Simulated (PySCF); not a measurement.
## Computed properties of C3H7ClSi, SMILES C[SiH2]/C=C/Cl

C₃H₇ClSi, SMILES C[SiH2]/C=C/Cl. Geometry optimised at r2SCAN-D4/def2-SVP. The structure was generated by enumeration; whether it is a known compound was not checked. The values are those of a single conformer. All values are computed for the isolated molecule unless a solvent is named; none is compared with measurement here.

**Structure.** All 30 harmonic modes at r2SCAN-D4/def2-SVP (PySCF) are real, so it is a minimum. With heavy atoms numbered as in [CH3:1][SiH2:2]/[CH:3]=[CH:4]/[Cl:5], the shortest bond between them is C3–C4 at 1.339 Å and the longest C1–Si2 at 1.879 Å.

**Vibrations.** The strongest infrared lines (harmonic, unscaled, degenerate partners summed) lie at 903 cm⁻¹ (243 km/mol, H 77 %, Si 13 %, C 10 %), 1629 cm⁻¹ (177 km/mol, C 95 %), 2204 cm⁻¹ (129 km/mol, H 97 %). The softest mode is at 71 cm⁻¹ and the zero-point energy is 54.4 kcal/mol.

**Electronic structure.** ωB97X/def2-TZVP (PySCF) places the frontier levels at -9.83 and 1.42 eV, a gap of 11.25 eV, and gives a dipole moment of 1.51 D and a mean polarisability of 76.6 bohr³. PBE/def2-TZVP (PySCF) at the same geometry gives -6.37 and -1.67 eV, so its gap is 6.55 eV narrower. An orbital gap is neither the optical nor the fundamental gap.

**Excitations.** TDDFT-M06-2X/def2-SVPD (PySCF) has S1 at 6.42 eV (193 nm, f = 0.431, bright); the most intense of the 10 singlets computed lies at 6.42 eV (f = 0.43). T1 (TDA) is at 4.31 eV. TDDFT-PBE/def2-SVPD (PySCF) puts S1 at 5.76 eV. No vertical singlet excitation falls in the visible range (under 3.1 eV).

**NMR.** GIAO shifts at HF/pcSseg-1 (PySCF) (non-relativistic, atoms alike by connectivity averaged): ¹³C from -1.9 to 150.5 ppm against TMS; ¹H from 0.6 to 6.8 ppm against TMS; ²⁹Si at -36.0 ppm against TMS. Without spin–orbit terms, shifts of atoms bonded to Cl or Br come out too high.

**Solvation.** SMD-M06-2X/def2-SVP (PySCF) gives 1.8 kcal/mol in water, -2.0 kcal/mol in N,N-dimethylformamide, -2.5 kcal/mol in benzene (1 M in both phases, gas-phase geometry); of these solvents benzene holds the molecule best.
